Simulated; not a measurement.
The mercury ion Hg4+, configuration [Xe] 4f14 5d8.

Method: Dirac Kohn-Sham, PBE, spin-unpolarised, spherical densities, finite nucleus; open shells fill j = l - 1/2 first; Fermi nuclear charge, rms radius 5.4648 fm; computed with a radial shooting solver on a logarithmic mesh with Libxc functionals.

Energy parts (hartree):
| part | energy |
|---|---|
| total | -19653.2013 |
| kinetic | 22656.9913 |
| electron-nucleus | -49428.4340 |
| Hartree | 7490.2417 |
| exchange-correlation | -372.0003 |

Orbitals (lengths in bohr, moments of r in powers of bohr; r(max) is where P^2 peaks; r(90%) holds 90 % of the orbital's charge):
| orbital | occ. | eigenvalue (hartree) | r(90%) | r(max) | <1/r> | <r^4> | small-component weight |
|---|---|---|---|---|---|---|---|
| 1s1/2 | 2 | -3051.928 | 0.0304 | 0.01022 | 97.50 | 3.998e-07 | 9.25e-02 |
| 2s1/2 | 2 | -542.0367 | 0.109 | 0.05937 | 24.02 | 0.00005791 | 2.12e-02 |
| 2p1/2 | 2 | -520.2974 | 0.0950 | 0.04362 | 23.98 | 0.00003430 | 2.14e-02 |
| 2p3/2 | 4 | -448.7254 | 0.107 | 0.05111 | 19.41 | 0.00005385 | 1.89e-02 |
| 3s1/2 | 2 | -130.0415 | 0.265 | 0.1670 | 8.814 | 0.002101 | 7.11e-03 |
| 3p1/2 | 2 | -120.2109 | 0.257 | 0.1558 | 8.729 | 0.001827 | 7.06e-03 |
| 3p3/2 | 4 | -104.3574 | 0.279 | 0.1709 | 7.537 | 0.002546 | 6.36e-03 |
| 3d3/2 | 4 | -88.02157 | 0.252 | 0.1330 | 7.436 | 0.001683 | 6.24e-03 |
| 3d5/2 | 6 | -84.62432 | 0.258 | 0.1372 | 7.166 | 0.001859 | 6.05e-03 |
| 4s1/2 | 2 | -30.04648 | 0.573 | 0.3762 | 3.734 | 0.04681 | 2.42e-03 |
| 4p1/2 | 2 | -25.82393 | 0.583 | 0.3742 | 3.625 | 0.04976 | 2.33e-03 |
| 4p3/2 | 4 | -21.99561 | 0.631 | 0.4053 | 3.212 | 0.06860 | 2.06e-03 |
| 4d3/2 | 4 | -15.07994 | 0.660 | 0.3976 | 3.011 | 0.08110 | 1.86e-03 |
| 4d5/2 | 6 | -14.36600 | 0.676 | 0.4071 | 2.917 | 0.08934 | 1.79e-03 |
| 4f5/2 | 6 | -5.46662 | 0.766 | 0.3643 | 2.555 | 0.1534 | 1.42e-03 |
| 4f7/2 | 8 | -5.31233 | 0.776 | 0.3688 | 2.518 | 0.1624 | 1.39e-03 |
| 5s1/2 | 2 | -6.17443 | 1.28 | 0.8279 | 1.530 | 1.179 | 6.28e-04 |
| 5p1/2 | 2 | -4.77150 | 1.39 | 0.8716 | 1.408 | 1.621 | 5.45e-04 |
| 5p3/2 | 4 | -4.08568 | 1.52 | 0.9490 | 1.260 | 2.321 | 4.64e-04 |
| 5d3/2 | 4 | -2.14579 | 1.97 | 1.116 | 0.9885 | 6.438 | 2.96e-04 |
| 5d5/2 | 4 | -2.06426 | 2.03 | 1.147 | 0.9568 | 7.222 | 2.80e-04 |
| 6s1/2 | 0 | -1.67800 | 3.00 | 1.935 | 0.6104 | 35.19 | 1.29e-04 |
| 6p1/2 | 0 | -1.33375 | 3.41 | 2.184 | 0.5344 | 58.39 | 1.01e-04 |
| 6p3/2 | 0 | -1.22820 | 3.66 | 2.372 | 0.4931 | 77.35 | 8.99e-05 |

The highest occupied level is 5d5/2 at -56.171 eV. The density falls to 0.001 e/bohr^3 at r = 3.08 bohr. Summed over all electrons, <r^2> = 33.85 bohr^2, which gives a Langevin (diamagnetic) susceptibility term of -26.8 x 10^-6 cm^3/mol. The electron density at the nucleus is 2.324e+06 e/bohr^3.

Timing: the run behind this took 0.14 s (wall time) on one thread (processor not recorded).
